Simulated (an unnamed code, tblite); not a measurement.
Cost and result up the ladder for Ti(NMe2)4 (C8H24N4Ti) (37 atoms). Total charge 0; singlet. Geometry: r2SCAN-D4/def2-SVP.

```xyz
37

Ti    0.000    0.000    0.000
N    -0.575   -1.781    0.384
C    -1.320   -2.477   -0.641
C    -0.298   -2.595    1.541
H    -0.793   -3.390   -0.997
H    -1.477   -1.823   -1.518
H    -2.321   -2.800   -0.283
H     0.291   -2.030    2.280
H    -1.229   -2.940    2.039
H     0.281   -3.508    1.277
N    -1.491    1.188    0.131
C    -1.210    2.602    0.225
C    -2.894    0.875    0.242
H    -1.688    3.178   -0.597
H    -0.121    2.787    0.168
H    -1.572    3.041    1.181
H    -3.053   -0.213    0.191
H    -3.324    1.233    1.204
H    -3.490    1.347   -0.568
N     0.718    0.080   -1.769
C     1.611   -0.982   -2.174
C     0.430    1.018   -2.824
H     1.210   -1.563   -3.034
H     1.774   -1.692   -1.343
H     2.607   -0.596   -2.481
H    -0.272    1.791   -2.474
H     1.348    1.530   -3.187
H    -0.030    0.522   -3.707
N     1.348    0.514    1.253
C     2.761    0.701    1.041
C     0.918    0.856    2.590
H     3.073    1.753    1.226
H     3.033    0.451    0.004
H     3.371    0.064    1.717
H    -0.175    0.728    2.693
H     1.402    0.218    3.360
H     1.155    1.912    2.850
```

The unnamed code on 2 threads of AMD EPYC 7R13 on a shared host and a share (18 GiB) of an NVIDIA H100 80GB HBM3; xTB runs through tblite. Times are rough, summed over both states, and most runs start from the orbitals of an earlier one. PBE0-D4/def2-TZVP serves as the yardstick here, not as an exact answer. The other state is a triplet.

The xTB rows come from tblite. Single mean-field runs in def2-TZVP are fitted with def2-universal-jkfit. HOMO above LUMO, or a gap near zero within one spin, warns that the state may not be the lowest or that an electron is smeared out.

xTB has no spin-polarisation term.

```csv
level,functions,wall time
GFN2-xTB,81,-
GFN1-xTB,105,-
PBE-D4/def2-TZVP (with forces),561,11 s
r2SCAN-D4/def2-TZVP,561,15 s
PBE0-D4/def2-TZVP (with forces),561,22 s
```

Question: Estimate what each level gives for the vertical triplet (eV).

Answer: 
```
                          level  vertical triplet (eV)  difference from PBE0-D4/def2-TZVP (eV)                                  remarks
                       GFN2-xTB                   2.39                                   -0.84                                        –
                       GFN1-xTB                   1.86                                   -1.37                                        –
 PBE-D4/def2-TZVP (with forces)                   3.18                                   -0.06  gap within one spin near zero (triplet)
            r2SCAN-D4/def2-TZVP                   3.22                                   -0.02  gap within one spin near zero (triplet)
PBE0-D4/def2-TZVP (with forces)                   3.24                                    0.00                                        –
```
